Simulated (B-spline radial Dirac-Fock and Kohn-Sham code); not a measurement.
## X-ray emission lines of Bh⁷⁺

System: the Bh⁷⁺ ion in the configuration [Rn] 5f14 (predicted ground configuration).

Method: Dirac-Fock (average of configuration) total-energy differences with a finite nucleus, the Breit interaction including its frequency dependence, and self-energy and vacuum-polarisation corrections. Computed with a radial atomic solver. A line energy is the difference of two single-hole energies; the list is a selection of electric-dipole transitions between resolved j subshells. Electron correlation is not included.

| line | energy (eV) | wavelength (Å) |
| --- | --- | --- |
| K-N3 | 167091.4 | 0.074201 |
| K-N2 | 166529.4 | 0.074452 |
| K-M3 | 162308.1 | 0.076388 |
| K-M2 | 160312.5 | 0.077339 |
| K-L3 | 144385.9 | 0.085870 |
| K-L2 | 136103.2 | 0.091096 |
| L1-O3 | 33400.1 | 0.37121 |
| L2-O4 | 32502.6 | 0.38146 |
| L1-N3 | 32033.4 | 0.38705 |
| L1-N2 | 31471.4 | 0.39396 |
| L2-N4 | 31344.0 | 0.39556 |
| L2-N1 | 30196.2 | 0.41060 |
| L1-M3 | 27250.1 | 0.45499 |
| L2-M4 | 26939.9 | 0.46023 |
| L1-M2 | 25254.5 | 0.49094 |
| L3-O5 | 24242.4 | 0.51144 |
| L3-O1 | 23819.9 | 0.52051 |
| L2-M1 | 23725.4 | 0.52258 |
| L3-N5 | 23156.5 | 0.53542 |
| L3-N4 | 23061.4 | 0.53763 |
| L3-N1 | 21913.5 | 0.56579 |
| L3-M5 | 19014.2 | 0.65206 |
| L3-M4 | 18657.3 | 0.66454 |
| L3-M1 | 15442.7 | 0.80286 |
| M3-N5 | 5234.3 | 2.3687 |
| M4-N6 | 4968.3 | 2.4955 |
| M5-N7 | 4638.1 | 2.6732 |
| M5-N6 | 4611.4 | 2.6887 |
| M5-N3 | 3691.4 | 3.3587 |
| M4-N2 | 3486.3 | 3.5564 |
